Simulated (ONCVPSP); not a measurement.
**Dy (Z = 66): ONCV pseudisation with PBE, scalar-relativistic reference atom.**

```
Element                 : Dy (Z = 66)
Generator               : ONCVPSP 4.0.1
Type                    : optimised norm-conserving Vanderbilt (ONCV)
Functional              : PBE
Relativity              : scalar-relativistic
Frozen core             : [Kr] 4d10
Valence charge          : 20
Reference configuration : 4f10 5s2 5p6 5d1 6s1
Partial waves           : 5s+6s: rc 2.00 bohr, ncon 4, nbas 8, qcut 7.6 1/bohr, 2 projectors; 5p: rc 2.15 bohr, ncon 3, nbas 7, qcut 6.3 1/bohr, 2 projectors, debl 0.9 Ha; 5d: rc 3.55 bohr, ncon 4, nbas 9, qcut 4.2 1/bohr, 2 projectors, debl 0.9 Ha; 4f: rc 0.75 bohr, ncon 4, nbas 8, qcut 18.5 1/bohr, 2 projectors, debl 2.8 Ha
Local potential         : polynomial inside 0.50 bohr (lpopt 1, dvloc0 0 Ha)
Core correction         : Teter function, fcfact 5.75, rcfact 1.75
```

All-electron outer shells of the reference configuration (PBE, scalar-relativistic, ld1.x):

```tsv
shell	level (eV)	outermost node (bohr)	outermost maximum (bohr)
4d	-152.35	0.26	0.53
5s	-48.15	0.63	1.16
5p	-24.65	0.67	1.33
6s	-3.56	1.58	3.53
4f	-2.42	–	0.54
5d	-0.89	0.76	2.19
```

Does this generation succeed?

No. ONCVPSP 4.0.1 stopped with "sratom123: lschfb convergence ERROR n,l,iter= 4 3 4": the all-electron bound-state solver failed for one shell.

Cost: the ONCVPSP run behind this lasted 0.06 s of wall time on one thread (processor not recorded).
